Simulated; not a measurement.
Boron trifluoride + `C[SeH]` → `C[Se]B(F)F` + H–F at 400 K and 1 bar (ligand exchange at a B–F bond).

Gas-phase electronic energies from the program, PBE0-D4/def2-TZVP geometries. CCSD(T)/CBS is the MP2 limit (def2-TZVPP, def2-QZVPP) plus CCSD(T) − MP2 in def2-TZVPP, frozen cores. This one scheme is used for every species. For Se outer-core shells are correlated without core-valence functions, which leaves a few kJ/mol of doubt a bond. Scalar relativity is left out up to krypton. One conformer a species, not always the lowest.

| species | CCSD(T)/CBS energy (Eh) | H − E (kJ/mol) | S (J/(mol·K)) |
| --- | --- | --- | --- |
| `FB(F)F` | -324.35731 | 50.1 | 270.4 |
| `C[SeH]` | -2441.15625 | 135.4 | 284.5 |
| `C[Se]B(F)F` | -2665.08866 | 154.8 | 374.6 |
| H–F | -100.39570 | 36.5 | 182.2 |

H − E and S are ideal-gas, rigid-rotor, harmonic terms from PBE0-D4/def2-TZVP, for one conformer and one mirror image of each species. 1 Eh = 2625.50 kJ/mol, R = 8.31446 J/(mol·K).

**Question.** By hand: ΔE, ΔH, ΔS and ΔG.

**Answer.** ΔE = (-2665.08866) + (-100.39570) − (-324.35731) − (-2441.15625) = 0.02920 Eh = 76.7 kJ/mol. Δ(H − E) = 154.8 + 36.5 − 50.1 − 135.4 = 5.8, so ΔH = 82.5 kJ/mol. ΔS = 374.6 + 182.2 − 270.4 − 284.5 = 1.9 J/(mol·K). ΔG = 82.5 − 400 × (1.9)/1000 = 81.7 kJ/mol.

**Question.** By hand: the equilibrium constant, and the temperature at which ΔG would vanish if ΔH and ΔS stayed fixed.

**Answer.** log₁₀ K = −ΔG/(RT ln 10) = -10.7. ΔG = 0 at ΔH/ΔS = 43421 K, far beyond where these terms or the molecules hold.

The number of gas molecules stays the same, so ΔS is small and ΔH decides. A doubt of 5 kJ/mol in ΔE shifts log₁₀ K by 0.7 here. Other conformers and mirror images would add mixing entropy, several J/(mol·K) or more a flexible species. These are equilibria of isolated gas molecules and say nothing of rates. Largest T1 diagnostic: 0.012 (customary marks: 0.02 for closed shells, 0.045 for open ones).

Wall times of runs on species here (2 to 8 atoms): PBE0-D4/def2-TZVPP single point (4 runs), 0.15 to 2.3 s each; PBE0-D4/def2-TZVP relaxation (4 runs), 0.76 to 24 s each; CCSD(T)/def2-QZVPP single point (2 runs), 0.75 to 14 s each; CCSD(T)/def2-TZVPP single point (4 runs), 0.25 s to 2.2 min each; MP2/def2-QZVPP single point (2 runs), 9.5 to 17 s each; PBE0-D4/def2-TZVP vibrational analysis (4 runs), 1.2 s to 1.8 min each. They ran on 2 to 4 threads of Arm Neoverse V1 or Intel Xeon 6975P-C (where recorded). Some hosts were shared, so the times are rough. The program was a development build.
